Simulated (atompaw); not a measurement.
# Pb: PAW (atompaw) pseudisation with PBE, scalar-relativistic reference atom.

```json
{"Element": "Pb", "Generator": "atompaw 4.2.0.5", "Type": "PAW", "Functional": "PBE", "Relativity": "scalar-relativistic", "Frozen core": "[Xe] 4f14 5d10", "Valence charge": "4", "Reference configuration": "6s1.5 6p2.5", "Partial waves": "6s (bound): rc 2.15 bohr; 6s channel at 2 Ry: rc 3.00 bohr; 6p (bound): rc 3.00 bohr; 6p channel at 0.4 Ry: rc 3.00 bohr", "Local potential": "ultrasoft scheme with l = 2 at 1 Ry, radius 2.30 bohr", "Core correction": "smooth core density matched at 2.95 bohr", "Augmentation charge": "sinc compensation charge, radius 2.30 bohr; PAW radius 3.00 bohr; waves and projectors: custom rrkj gramschmidtortho"}
```

All-electron outer shells of the reference configuration (PBE, scalar-relativistic, ld1.x):

```json
{"shell": "5p", "level (eV)": "-86.76", "outermost node (bohr)": "0.49", "outermost maximum (bohr)": "0.88"}
{"shell": "5d", "level (eV)": "-22.04", "outermost node (bohr)": "0.52", "outermost maximum (bohr)": "1.07"}
{"shell": "6s", "level (eV)": "-12.61", "outermost node (bohr)": "1.01", "outermost maximum (bohr)": "1.95"}
{"shell": "6p", "level (eV)": "-3.87", "outermost node (bohr)": "1.18", "outermost maximum (bohr)": "2.63"}
```

Is a potential produced?

No. atompaw 4.2.0.5 stopped with "atompaw: The overlap operator has at least one negative eigenvalue!": the overlap operator built from these waves and projectors is not positive definite.

The atompaw run behind this lasted 24 s of wall time on one thread (processor not recorded).
